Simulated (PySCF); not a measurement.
CdI2, triplet, at the geometry of the source list (a higher spin typed on purpose: for a closed-shell molecule this is an excited state) (core potentials on Cd, I); M06/def2-SVP run with PySCF.

This input is right and runs as meant.

Here is a job for PySCF.
```python
from pyscf import gto, scf, dft

mol = gto.Mole()
mol.atom = '''
    Cd   -0.000000   -0.000000    0.000000
    I    -0.237800    2.052000   -1.642800
    I     0.237800   -2.052000    1.642800
'''
mol.basis = 'def2-svp'
mol.ecp = {'Cd': 'def2-svp', 'I': 'def2-svp'}
mol.charge = 0
mol.spin = 2
mol.verbose = 4
mol.build()

mf = dft.UKS(mol)
mf.xc = 'm06'
mf.kernel()
```

It converges to -763.27692 Eh.

Edit:
```diff
 mf.xc = 'm06'
+mf.max_cycle = 4
 mf.kernel()
```

Question: What does the program do after this edit?

Answer: max_cycle is too small for the SCF. The run doesn't converge: `SCF not converged.`.

Edit:
```diff
 mol.charge = 0
-mol.spin = 2
+mol.spin = 4
 mol.build()
```

Question: Predict the outcome of the edited job.

Answer: The spin was typed as 4, another state of the same parity. The run ends without an error, but with the wrong result: -763.06269 Eh against -763.27692 Eh for the correct input (134.4 kcal/mol). Signs: electrons (alpha, beta) 37, 33 in place of 36, 34; <S^2> 6.01 in place of 2.01.

Edit:
```diff
 mf = dft.UKS(mol)
-mf.xc = 'm06'
+mf0 = mf
+mf = mf0.density_fit(auxbasis='def2-universal-jkfit')
+mf0.xc = 'm06'
 mf.kernel()
```

Question: Predict the outcome of the edited job.

Answer: xc was set on the first object after density_fit() had made a second one, so the job runs with the default functional (LDA,VWN) in place of M06. For this triplet, that LDA run doesn't converge in 50 cycles: `SCF not converged.`.

Edit:
```diff
 mol.charge = 0
-mol.spin = 2
+mol.spin = 3
 mol.build()
```

Question: What does the program do after this edit?

Answer: spin was given the multiplicity 2S+1, but PySCF reads 2S. The program stops before any SCF cycle: `RuntimeError: Electron number 70 and spin 3 are not consistent`.
